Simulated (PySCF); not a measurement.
A species of formula C8H11 (doublet) has this rotational fingerprint, computed with PBE0-D3(BJ)/def2-SVP geometry optimisation, gas phase in PySCF:

- Rotational constants: A = 4349, B = 1424, C = 1102 MHz
- Dipole components: |μa| = 0.45 D, |μb| = 0.59 D, |μc| = 0.01 D
- Inertial defect: -12.54 u·Å²
- κ: -0.80

Question: Which candidate fits, each taken in the one conformer that was computed?
A. `[CH3:1][CH2:2][C:3]1=[CH:4][CH2:5][C:6]=[CH:7][CH2:8]1` (doublet state) with C1–C2–C3–C4 -112°
B. `CC1=C[C@@H]2C[CH][C@H]1C2` [radical]
C. `[CH3:1][CH2:2][C:3]1=[CH:4][CH:5][CH:6]=[CH:7][CH2:8]1` (doublet state) with C1–C2–C3–C4 114°
D. `[CH3:1][CH2:2][C:3]1=[C:4][CH2:5][CH:6]=[CH:7][CH2:8]1` (doublet state) with C1–C2–C3–C4 -3°

Answer: D. It is CCC1=[C]CC=CC1, an asymmetric top. The candidates at the same level (rigid rotor, commonest isotopes):

```tsv
SMILES	A (MHz)	B (MHz)	C (MHz)	μa (D)	μb (D)	μc (D)	Δ (u·Å²)	point group	rotor
CCC1=C[CH]C=CC1	4346	1429	1161	0.66	0.41	0.07	-34.55	C1	asymmetric top
CCC1=CC[C]=CC1	4096	1461	1174	1.16	0.22	0.15	-38.90	C1	asymmetric top
CCC1=[C]CC=CC1	4349	1424	1102	0.45	0.59	0.01	-12.54	near Cs	asymmetric top
CC1=C[C@@H]2C[CH][C@H]1C2	3692	1998	1868	0.33	0.10	0.22	-119.26	C1	asymmetric top
```

`CCC1=C[CH]C=CC1` has C 5 % too high; `CCC1=CC[C]=CC1` has C 7 % too high; `CC1=C[C@@H]2C[CH][C@H]1C2` has C 70 % too high. No structure here is proved a minimum.

Run times: 4 timed runs behind this (PBE0-D3(BJ)/def2-SVP geometry optimisation; inputs of 19 atoms) needed 79 s to 5.9 min of wall time each, on one thread (processor not recorded).
